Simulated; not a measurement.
Consider the substitution at a C–C bond: `C=C([SiH3])C=S` + CH₃SH → `C=C([SiH3])SC` + `C=S`.

Program: an electronic-structure code. Geometries: PBE0-D4/def2-TZVP. ΔE: electronic, gas phase. CBS: MP2 limit from def2 TZ/QZ plus the TZ coupled-cluster correction, frozen cores. This one scheme is used for every species. DFT in def2-TZVPP. B3LYP here is the variant with VWN-RPA as its local correlation; programs differ in this. One conformer a species, not always the lowest.

| level | ΔE (kcal/mol) | difference from CCSD(T)/CBS |
| --- | --- | --- |
| PBE-D4 | 6.0 | 0.3 |
| PBE0-D4 | 6.4 | 0.7 |
| B3LYP-D4 | 6.5 | 0.8 |
| ωB97X-V | 6.0 | 0.3 |
| B2PLYP | 6.9 | 1.2 |
| PBE | 6.6 | 0.9 |
| r2SCAN | 6.6 | 0.9 |
| B3LYP | 7.5 | 1.8 |
| HF/def2-TZVPP | 8.3 | 2.6 |
| SCS-MP2/def2-TZVPP | 6.1 | 0.4 |
| CCSD/def2-TZVPP | 6.2 | 0.5 |
| CCSD(T)/def2-TZVPP | 6.0 | 0.3 |
| HF/def2-QZVPP | 8.2 | 2.5 |
| HF/CBS(def2) | 8.2 | 2.5 |
| MP2/CBS(def2) | 5.8 | 0.1 |
| CCSD/CBS(def2) | 5.8 | 0.1 |
| CCSD(T)/CBS | 5.7 | 0 |

Largest T1 diagnostic among the species: 0.016.

The D4 term adds −1.0 kcal/mol with B3LYP and −0.5 kcal/mol with PBE0; it sums over pairs of atoms, weighted by their polarisabilities, and B3LYP, whose exchange is more repulsive, gets the larger term. In def2-TZVPP, CCSD(T) changes the Hartree–Fock value by −2.2 kcal/mol (the triples alone add −0.1 kcal/mol) and MP2 changes it by −2.1 kcal/mol.

CCSD(T)/CBS has its own doubt, a few kJ/mol and more with outer-core shells, so smaller differences from it don't rank the levels.

Wall times of runs on species here (4 to 13 atoms): PBE-D4/def2-TZVPP single point (4 runs), 0.4 to 3.2 s each; wB97X-V/def2-TZVPP single point (4 runs), 0.9 to 9.5 s each; CCSD(T)/def2-QZVPP single point (2 runs), 14 to 19 s each; CCSD(T)/def2-TZVPP single point (4 runs), 1.4 s to 3.7 min each. They ran on 2 to 4 threads of various Arm Neoverse and Intel Xeon processors. The hosts were shared with other jobs. The program was a development build.
